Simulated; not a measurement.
C₆HMoNO₅⁺, that is Mo(CNH)(CO)5 with one electron fewer. Total charge 1; doublet. Geometry PBE-D4/def2-SVP; atoms count from 1.

Cartesian coordinates in Å:
```
Mo 0.093 -0.052 -0.304
C -0.525 0.291 1.712
N -0.864 0.480 2.820
H -1.158 0.644 3.781
C 0.702 -0.390 -2.291
O 1.034 -0.574 -3.372
C -0.535 1.870 -0.815
O -0.894 2.923 -1.098
C 0.717 -1.971 0.223
O 1.072 -3.022 0.517
C -1.853 -0.618 -0.795
O -2.927 -0.917 -1.067
C 2.035 0.518 0.203
O 3.105 0.818 0.487
```

In the def2 sets Mo takes a core potential; there is no spin–orbit coupling. Single mean-field runs in def2-TZVP are fitted with def2-universal-jkfit.

Question: Estimate the Mulliken populations from the PBE0/def2-TZVP orbitals of the program.

Answer: 
| atom | charge (e) | spin (α − β) | d electrons |
| --- | --- | --- | --- |
| Mo1 | 0.15 | 1.00 | 4.71 |
| C2 | -0.05 | -0.09 | – |
| N3 | -0.07 | 0.08 | – |
| H4 | 0.37 | 0.00 | – |
| C5 | 0.10 | -0.05 | – |
| O6 | 0.02 | 0.06 | – |
| C7 | 0.12 | -0.03 | – |
| O8 | 0.00 | 0.03 | – |
| C9 | 0.12 | -0.03 | – |
| O10 | 0.00 | 0.03 | – |
| C11 | 0.12 | -0.03 | – |
| O12 | 0.00 | 0.03 | – |
| C13 | 0.12 | -0.03 | – |
| O14 | 0.00 | 0.03 | – |
Mulliken values depend strongly on the basis.

Question: Where does the spin sit?

Answer: Summed by element: Mo 1.00, C -0.25, N 0.08, H 0.00, O 0.17, of 1 unpaired in all. Largest on single atoms: Mo1 1.00, C2 -0.09, N3 0.08.

Question: And the Mayer bond orders between heavy atoms (over 0.3)?

Answer: Mo1–C2 0.78 (2.14 Å); Mo1–C5 0.86 (2.11 Å); Mo1–C7 0.91 (2.09 Å); Mo1–C9 0.91 (2.09 Å); Mo1–C11 0.91 (2.09 Å); Mo1–C13 0.91 (2.09 Å); C2–N3 2.54 (1.17 Å); C5–O6 2.41 (1.15 Å); C7–O8 2.39 (1.15 Å); C9–O10 2.39 (1.15 Å); C11–O12 2.39 (1.15 Å); C13–O14 2.39 (1.15 Å).
